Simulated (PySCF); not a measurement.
[Ra(H2O)7]2+: one run

[Ra(H2O)7]2+ (singlet). PySCF 2.14.0, RKS B3LYP, Ra CRENBL with ECP78, O def2-SVP, H def2-SVP; non-relativistic Hamiltonian with scalar-relativistic core potentials where named; density fitting; no spin-orbit coupling. Purpose: singlet excitations, Tamm-Dancoff B3LYP.

```python
mol = gto.M(atom='''
Ra     0.01498    -0.00000    -0.00000
O      0.00179     0.00000     2.89231
H      0.75833     0.00000     3.49958
H     -0.76031     0.00000     3.49258
O      0.00179    -0.00000    -2.89231
H      0.75833    -0.00000    -3.49958
H     -0.76031    -0.00000    -3.49258
O      2.94393    -0.00000    -0.00000
H      3.54748     0.00000     0.75857
H      3.54748    -0.00000    -0.75857
O      0.86091     2.77775    -0.00000
H      1.02782     3.35515     0.76049
H      1.02782     3.35515    -0.76049
O     -2.33468     1.71917    -0.00000
H     -2.80430     2.09707     0.75916
H     -2.80430     2.09707    -0.75916
O     -2.33468    -1.71917     0.00000
H     -2.80430    -2.09707     0.75916
H     -2.80430    -2.09707    -0.75916
O      0.86091    -2.77775     0.00000
H      1.02782    -3.35515     0.76049
H      1.02782    -3.35515    -0.76049''',
    basis={'Ra': 'CRENBL', 'O': 'def2-SVP', 'H': 'def2-SVP'},
    ecp={'Ra': 'CRENBL'},
    charge=2, spin=0)
mf = dft.RKS(mol, xc='B3LYP')
mf.grids.atom_grid = (50, 194)
mf = mf.density_fit()  # fitting sets: Ra AutoAux, O def2-universal-JKFIT, H def2-universal-JKFIT
mf.conv_tol = 1e-08; mf.max_cycle = 55
mf.kernel(dm0)  # dm0: converged density of the relaxed state
td = mf.TDA(); td.nstates = 8; td.kernel()
```

Run from Python with OMP_NUM_THREADS=4; the lines above give its settings. Where DIIS fails, smearing, a level shift and second-order steps follow.
It took 120 s on 4 threads of Intel(R) Xeon(R) Platinum 8488C (Sapphire Rapids), on a shared host, from an already converged density.

Question: Where do the frontier levels lie, over both spins?

Answer: HOMO -15.33 eV, LUMO -7.31 eV. 

Question: What are the Mulliken charges and spins?

Answer: 
```tsv
atom	charge (e)	spin (e)
Ra1	1.026	0.000
O2	-0.310	0.000
H3	0.223	0.000
H4	0.223	0.000
O5	-0.310	0.000
H6	0.223	0.000
H7	0.223	0.000
O8	-0.298	0.000
H9	0.218	0.000
H10	0.218	0.000
O11	-0.299	0.000
H12	0.220	0.000
H13	0.220	0.000
O14	-0.297	0.000
H15	0.219	0.000
H16	0.219	0.000
O17	-0.297	0.000
H18	0.219	0.000
H19	0.219	0.000
O20	-0.299	0.000
H21	0.220	0.000
H22	0.220	0.000
```

Question: Which singlet excitations follow (Tamm-Dancoff, 8 states)?

Answer: 
```json
{"state": "1", "eV": "7.21", "oscillator strength": "0.0001"}
{"state": "2", "eV": "7.37", "oscillator strength": "0.0577"}
{"state": "3", "eV": "7.42", "oscillator strength": "0.0493"}
{"state": "4", "eV": "7.73", "oscillator strength": "0.0000"}
{"state": "5", "eV": "7.74", "oscillator strength": "0.0000"}
{"state": "6", "eV": "7.82", "oscillator strength": "0.0735"}
{"state": "7", "eV": "7.86", "oscillator strength": "0.0000"}
{"state": "8", "eV": "8.21", "oscillator strength": "0.0000"}
```
Functionals without range separation put charge-transfer states too low; the basis has no diffuse functions.

The geometry was relaxed with r2SCAN (Ra CRENBL with ECP78, O def2-SVP, H def2-SVP).
